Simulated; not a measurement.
Reactions of Cl3HHfS, SMILES `[SH][Hf]([Cl])([Cl])[Cl]`.

Program: an electronic-structure code. Geometries: PBE0-D4/def2-TZVP. ΔE: electronic, gas phase. CBS: MP2 limit from def2 TZ/QZ plus the TZ coupled-cluster correction, frozen cores. This one scheme is used for every species. def2 core potentials past Kr. For Br, Hf outer-core shells are correlated without core-valence functions, which leaves a few kJ/mol of doubt a bond. Scalar relativity is left out up to krypton. Each species was taken in one conformer, which may not be the lowest.

(1) Order these by ΔE at CCSD(T)/CBS, lowest first. (Best estimate.)
A. `[SH][Hf]([Cl])([Cl])[Cl]` + `O[Si]S` → `[SH][Hf]([SH])([Cl])[Cl]` + `O[Si]Cl`
B. `[SH][Hf]([Cl])([Cl])[Cl]` + `CC(C)N` → `CC(C)[NH][Hf]([Cl])([Cl])[Cl]` + H₂S
C. `[SH][Hf]([Cl])([Cl])[Cl]` + H₂O → `[OH][Hf]([Cl])([Cl])[Cl]` + H₂S
D. `[SH][Hf]([Cl])([Cl])[Cl]` + HBr → `[Cl][Hf]([Cl])([Cl])[Br]` + H₂S

Largest T1 diagnostic: 0.015, for `[SH][Hf]([SH])([Cl])[Cl]`.

## Answers

(1) D (-16.5 kcal/mol), C (-11.1 kcal/mol), B (+1.0 kcal/mol), A (+3.6 kcal/mol).

Wall-clock times of runs on species here: PBE0-D4/def2-TZVP vibrational analysis (11 runs), 0.8 s to 3.8 min each. They ran on 2 to 5 threads of various AMD EPYC, Arm Neoverse and Intel Xeon processors (where recorded), plus one NVIDIA H100 GPU for one of the runs. Some shared hosts and GPUs; development build.
